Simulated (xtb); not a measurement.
xtb input (GFN2-xTB):

```bash
xtb mol.xyz --gfn 2 --sp --chrg 0 --uhf 2
```
mol.xyz:
```
2

Os    -0.00000000    -0.00000000    -0.12166920
C      0.00000000     0.00000000     1.54114318
```

Output:

```
           -------------------------------------------------
          |                Calculation Setup                |
           -------------------------------------------------

           -------------------------------------------------
          |                 G F N 2 - x T B                 |
           -------------------------------------------------

        Reference                      10.1021/acs.jctc.8b01176
      * Hamiltonian:
        H0-scaling (s, p, d)           1.850000    2.230000    2.230000
        zeta-weighting                 0.500000
      * Dispersion:
        s8                             2.700000
        a1                             0.520000
        a2                             5.000000
        s9                             5.000000
      * Repulsion:
        kExp                           1.500000    1.000000
        rExp                           1.000000
      * Coulomb:
        alpha                          2.000000
        third order                    shell-resolved
        anisotropic                    true
        a3                             3.000000
        a5                             4.000000
        cn-shift                       1.200000
        cn-exp                         4.000000
        max-rad                        5.000000

          ...................................................
          :                      SETUP                      :
          :.................................................:
          :  # basis functions                  14          :
          :  # atomic orbitals                  13          :
          :  # shells                            5          :
          :  # electrons                        12          :
          :  max. iterations                   250          :
          :  Hamiltonian                  GFN2-xTB          :
          :  restarted?                      false          :
          :  GBSA solvation                  false          :
          :  PC potential                    false          :
          :  electronic temp.          300.0000000     K    :
          :  accuracy                    1.0000000          :
          :  -> integral cutoff          0.2500000E+02      :
          :  -> integral neglect         0.1000000E-07      :
          :  -> SCF convergence          0.1000000E-05 Eh   :
          :  -> wf. convergence          0.1000000E-03 e    :
          :  Broyden damping             0.4000000          :
          :  net charge                          0          :
          :  unpaired electrons                  2          :
          ...................................................

 iter      E             dE          RMSdq      gap      omega  full diag
   1     -3.1020716 -0.310207E+01  0.420E+01    1.78       0.0  T
   2     -2.0168982  0.108517E+01  0.745E+01    1.63       1.0  T
   3     -4.3035375 -0.228664E+01  0.236E+01    0.89       1.0  T
   4     -5.1203175 -0.816780E+00  0.176E+01    1.77       1.0  T
   5     -4.6382433  0.482074E+00  0.246E+01    1.31       1.0  T
   6     -5.0168143 -0.378571E+00  0.178E+01    1.73       1.0  T
[...]
         5        1.8643           -0.3326907              -9.0530
         6        1.2714           -0.3299937              -8.9796
         7        1.0000           -0.3162064              -8.6044 (HOMO)
         8                         -0.2455175              -6.6809 (LUMO)
         9                         -0.2455175              -6.6809
        10                         -0.0161496              -0.4395
        11                          0.0018721               0.0509
        12                          0.0018721               0.0509
        13                          0.7829683              21.3057
      -------------------------------------------------------------
                  HL-Gap            0.0706889 Eh            1.9235 eV
             Fermi-level           -0.3058969 Eh           -8.3239 eV

 transition dipole moment (au) for excitation:           6           7
     X       Y       Z
  -0.0000   0.0000  -0.0733  total (au/Debye):    0.073   0.186
 dE (eV)             :    0.375
 oscillator strength :  0.69752E-04

 SCC (total)                   0 d,  0 h,  0 min,  0.012 sec
 SCC setup                      ...        0 min,  0.000 sec (  0.910%)
 Dispersion                     ...        0 min,  0.000 sec (  0.343%)
 classical contributions        ...        0 min,  0.000 sec (  0.148%)
 integral evaluation            ...        0 min,  0.000 sec (  3.488%)
 iterations                     ...        0 min,  0.010 sec ( 86.083%)
 molecular gradient             ...        0 min,  0.000 sec (  3.831%)
 printout                       ...        0 min,  0.001 sec (  5.055%)

         :::::::::::::::::::::::::::::::::::::::::::::::::::::
         ::                     SUMMARY                     ::
         :::::::::::::::::::::::::::::::::::::::::::::::::::::
         :: total energy              -5.123483475374 Eh    ::
         :: gradient norm              0.244917163630 Eh/a0 ::
         :: HOMO-LUMO gap              1.923541620001 eV    ::
         ::.................................................::
         :: SCC energy                -5.210649525226 Eh    ::
         :: -> isotropic ES           -0.007981070233 Eh    ::
         :: -> anisotropic ES          0.006863440575 Eh    ::
         :: -> anisotropic XC         -0.048217351348 Eh    ::
         :: -> dispersion             -0.000724242376 Eh    ::
         :: repulsion energy           0.087166049853 Eh    ::
         :: add. restraining           0.000000000000 Eh    ::
         :: total charge               0.000000000037 e     ::
         :::::::::::::::::::::::::::::::::::::::::::::::::::::

           -------------------------------------------------
          |                Property Printout                |
           -------------------------------------------------

    * Orbital Energies and Occupations

         #    Occupation            Energy/Eh            Energy/eV
      -------------------------------------------------------------
         1        2.0000           -0.5386549             -14.6575
         2        2.0000           -0.3626523              -9.8683
         3        2.0000           -0.3626523              -9.8683
         4        1.8643           -0.3326907              -9.0530
         5        1.8643           -0.3326907              -9.0530
         6        1.2714           -0.3299937              -8.9796
         7        1.0000           -0.3162064              -8.6044 (HOMO)
Note: The following floating-point exceptions are signalling: IEEE_UNDERFLOW_FLAG IEEE_DENORMAL
normal termination of xtb
         8                         -0.2455175              -6.6809 (LUMO)
         9                         -0.2455175              -6.6809
        10                         -0.0161496              -0.4395
        11                          0.0018721               0.0509
        12                          0.0018721               0.0509
        13                          0.7829683              21.3057
      -------------------------------------------------------------
                  HL-Gap            0.0706889 Eh            1.9235 eV
             Fermi-level           -0.3058969 Eh           -8.3239 eV

     #   Z          covCN         q      C6AA      α(0)
     1  76 Os       0.930     0.159   474.579    47.452
     2   6 C        0.930    -0.159    40.766    10.696

 Mol. C6AA /au·bohr⁶  :        787.907425
 Mol. C8AA /au·bohr⁸  :      81880.357294
 Mol. α(0) /au        :         58.147780

Wiberg/Mayer (AO) data.
largest (>0.10) Wiberg bond orders for each atom

 ---------------------------------------------------------------------------
     #   Z sym  total        # sym  WBO       # sym  WBO       # sym  WBO
 ---------------------------------------------------------------------------
     1  76 Os   3.050 --     2 C    3.050
     2   6 C    3.050 --     1 Os   3.050
 ---------------------------------------------------------------------------

Topologies differ in total number of bonds
Writing topology from bond orders to xtbtopo.mol

molecular dipole:
                 x           y           z       tot (Debye)
 q only:        0.000       0.000      -0.501
   full:        0.000      -0.000      -3.294       8.373
molecular quadrupole (traceless):
                xx          xy          yy          xz          yz          zz
 q only:        0.672       0.000       0.672       0.000       0.000      -1.344
  q+dip:       -0.899       0.000      -0.899       0.000      -0.000       1.797
   full:       -0.647       0.000      -0.647       0.000      -0.000       1.295

           -------------------------------------------------
          | TOTAL ENERGY               -5.123483475374 Eh   |
          | GRADIENT NORM               0.244917163630 Eh/α |
          | HOMO-LUMO GAP               1.923541620001 eV   |
           -------------------------------------------------

------------------------------------------------------------------------
------------------------------------------------------------------------
 total:
 SCF:
```
